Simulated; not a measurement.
U50+, configuration [Kr] 4d6 (the NIST ground configuration). All-electron calculation, non-relativistic Kohn-Sham, PBE, spin-polarised, spherical densities, point nucleus; open shells are filled with parallel spins first (spin-orbit coupling, left out, can overturn this in heavy ions); relativity is left out, which matters for an element this heavy. Program: a radial shooting solver on a logarithmic mesh with Libxc functionals.

Normalised radial functions P(r) = r R(r), r in bohr:

```
   r/bohr * 3d down (the largest magnitude, 2.79, reaches the edge; | marks zero)
 0.001124 *
 0.001267 *
 0.001429 *
 0.001611 *
 0.001816 *
 0.002048 *
 0.002309 *
 0.002603 *
 0.002935 *
 0.003309 *
 0.003701 *
 0.004173 *
 0.004705 *
 0.005305 *
 0.005981 *
 0.006744 *
 0.007604 *
 0.008573 *
 0.009666 |*
   0.0109 |*
  0.01229 |*
  0.01385 | *
  0.01562 | *
  0.01761 |  *
  0.01986 |   *
  0.02239 |    *
  0.02525 |      *
  0.02846 |        *
  0.03209 |          *
  0.03618 |              *
   0.0408 |                 *
    0.046 |                      *
  0.05186 |                          *
  0.05848 |                                *
  0.06593 |                                     *
  0.07434 |                                           *
  0.08382 |                                               *
   0.0945 |                                                   *
   0.1066 |                                                      *
   0.1201 |                                                      *
   0.1355 |                                                    *
   0.1527 |                                                *
   0.1708 |                                           *
   0.1926 |                                    *
   0.2172 |                            *
   0.2448 |                    *
   0.2761 |             *
   0.3113 |        *
   0.3509 |    *
   0.3957 |  *
   0.4461 |*
    0.503 *
   0.5672 *
   0.6395 *
    0.721 *
   0.8129 *
   0.9166 *
    1.033 *
```

3d down: eigenvalue -6021.2 eV, 0 radial nodes, <r> = 0.139 bohr, 90 % of the charge inside 0.212 bohr.

Run time: the calculation behind this took 0.15 s of wall time on one thread (processor not recorded).
